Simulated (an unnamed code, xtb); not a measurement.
## Two structures of C2H8BNSi2

Structure a is `BN([SiH3])[SiH2]C#C`, a singlet and structure b is a singlet given by its coordinates. Both are isolated molecules in the gas phase, relaxed with r2SCAN-D4/def2-SVP; the shapes shown needn't be the lowest conformers.

a (Å):

```xyz
14

C     0.4049   -0.4213   -0.6066
C     1.4264   -1.0657   -0.4248
B    -1.1559    2.5023   -2.9133
N    -0.6378    2.1092   -1.6539
Si    0.5768    3.1606   -0.8860
Si   -1.1031    0.5849   -0.8887
H    -0.7891    3.5511   -3.4010
H    -1.9531    1.8011   -3.4944
H     0.7282    2.7200    0.5317
H     0.1115    4.5743   -0.9273
H     1.8906    3.0441   -1.5808
H    -1.7297    0.8504    0.4378
H    -2.0445   -0.1381   -1.7810
H     2.3248   -1.6363   -0.2654
```

b (Å):

```yaml
atoms:
  - { symbol: C, position_ang: [0.0473, -0.4916, -0.4644] }
  - { symbol: C, position_ang: [-0.4151, -0.3807, 0.8076] }
  - { symbol: B, position_ang: [0.5564, -0.4142, 2.0096] }
  - { symbol: N, position_ang: [0.9808, -0.7012, -2.7642] }
  - { symbol: Si, position_ang: [1.7873, -0.6993, -1.2011] }
  - { symbol: Si, position_ang: [-0.6741, -0.5118, -2.2196] }
  - { symbol: H, position_ang: [1.7425, -0.5406, 1.7874] }
  - { symbol: H, position_ang: [0.1777, -0.3197, 3.1535] }
  - { symbol: H, position_ang: [2.5050, -1.9677, -0.8600] }
  - { symbol: H, position_ang: [2.7394, 0.4349, -0.9837] }
  - { symbol: H, position_ang: [1.3609, -0.7866, -3.7003] }
  - { symbol: H, position_ang: [-1.5943, -1.6516, -2.5332] }
  - { symbol: H, position_ang: [-1.3606, 0.7460, -2.6568] }
  - { symbol: H, position_ang: [-1.5001, -0.2667, 0.9639] }
```

Close contacts (Å): C1–C2 1.36, C1–Si5 1.90, C1–Si6 1.90, C2–B3 1.55, N4–Si5 1.76, N4–Si6 1.75, C2–H14 1.10, B3–H7 1.21, B3–H8 1.21, N4–H11 1.01, Si5–H9 1.50, Si5–H10 1.50, Si6–H12 1.50, Si6–H13 1.50.

Question: Estimate E(b) − E(a) at the level CCSD(T)/def2-SVP + ΔMP2/def2-TZVPP.

Answer: Calculated at CCSD(T)/def2-SVP + ΔMP2/def2-TZVPP: E(b) − E(a) = +36.9 kJ/mol, so structure a lies lower.

Level by level:

```csv
level,geometry,E(b) − E(a) (kJ/mol),departure from the last row (kJ/mol),"job, with rough time for the two"
r2SCAN-D4/def2-SVP,r2SCAN-D4/def2-SVP,+10.4,−26.5,"optimisation, 7.4 min"
HF/def2-SVP,r2SCAN-D4/def2-SVP,+47.7,+10.9,part of the CCSD(T) run
MP2/def2-SVP,r2SCAN-D4/def2-SVP,+53.3,+16.5,part of the CCSD(T) run
CCSD(T)/def2-SVP,r2SCAN-D4/def2-SVP,+48.8,+12.0,single point
CCSD(T)/def2-SVP + ΔMP2/def2-TZVPP,r2SCAN-D4/def2-SVP,+36.9,,"single point, 2.6 min"
```

The levels shown agree on the order. The largest departure from CCSD(T)/def2-SVP + ΔMP2/def2-TZVPP is that of r2SCAN-D4/def2-SVP, 26.5 kJ/mol. A small imaginary or near-zero mode remains, so no thermal terms are given. Levels run at GFN2-xTB geometries aren't shown. The last row adds to CCSD(T) the change of the MP2 difference between the two basis sets, here −12.0 kJ/mol.

The correlated steps freeze 14 core orbitals. Programs: unnamed code, xtb 6.7.1; the last row on 2 threads of AMD EPYC (Zen 3) on a shared host.

Wall time of the runs with 14 atoms in the input: unnamed code (10 runs), 0.76 s to 5.1 min each. They ran on 2 threads of AMD EPYC (Zen 3). The machines were shared with other jobs. The unnamed code was a development build.
